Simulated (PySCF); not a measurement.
Compounds:

A. SMILES CC(C)(C)C=C=O
B. `FC(F)(F)/C=C\C(Cl)Cl`
C. `CCC1CC(=O)C1`

Spectrum 1. ¹H NMR (300 MHz, computed): δ 3.16 (m, 2H), 2.60 (m, 2H), 1.98 (m, 1H), 1.52 (m, 2H), 1.05 (t, 3H). ¹³C{¹H} NMR (computed): δ 212.4 (C), 53.7 (CH2), 34.6 (CH2), 26.8 (CH), 15.4 (CH3).

Spectrum 2. ¹H NMR (300 MHz, computed): δ 6.70 (d, 1H), 6.34 (m, 1H), 5.90 (m, 1H). ¹³C{¹H} NMR (computed): δ 149.4 (CH), 131.2 (C), 126.6 (CH), 80.4 (CH).

Spectrum 3. ¹H NMR (300 MHz, computed): δ 2.73 (s, 1H), 1.21 (s, 9H). ¹³C{¹H} NMR (computed): δ 205.1 (C), 34.1 (CH3), 32.5 (CH), 32.3 (C).

PySCF 2.14 calculation with geometry: GFN2-xTB and NMR shieldings at PBE0/pcSseg-1/GIAO; one computed conformer, non-relativistic Hamiltonian, equivalent nuclei averaged, no solvent.

Referencing at the same level of theory: ¹H (σref 31.72) and ¹³C (σref 186.93) against TMS. Splittings of carbon signals by F and P are missing where no couplings were computed. Where no couplings were computed, multiplicities follow the n + 1 count of equivalent neighbours, and m marks all less simple cases (inequivalent or close neighbours, rings, F or P nearby). Shifts are as computed. Against solution values, carbons near 30 ppm lie about +3 ppm off and those near 130 ppm about +5 ppm; carbons on Cl a further +6 ppm. Of 1211 compounds with measured shifts, 218 miss one by over three times the rms of a fit or turn the order of signals round; such compounds aren't used in these exercises. Carbons bonded to Cl come out too deshielded.

Match each spectrum to its structure.

Answers

1–C, 2–B, 3–A.

- Spectrum 1 (C): 5 ¹³C signals; δC 212.4 is a ketone carbonyl carbon; δC 53.7 is an sp3 CH2 α to a carbonyl.
- Spectrum 2 (B): 4 ¹³C signals; δC 149.4 is an alkene CH; δC 131.2 is a CF3 carbon.
- Spectrum 3 (A): 4 ¹³C signals; δC 34.1 is a methyl carbon; δC 32.3 is an allylic quaternary sp3 carbon.

Run times: 3 timed runs behind this (PBE0/pcSseg-1 NMR shielding; inputs of 12 to 17 atoms) took 18 to 62 s of wall time each, on one thread of AMD EPYC (where recorded). Some hosts were shared, so the times are rough.
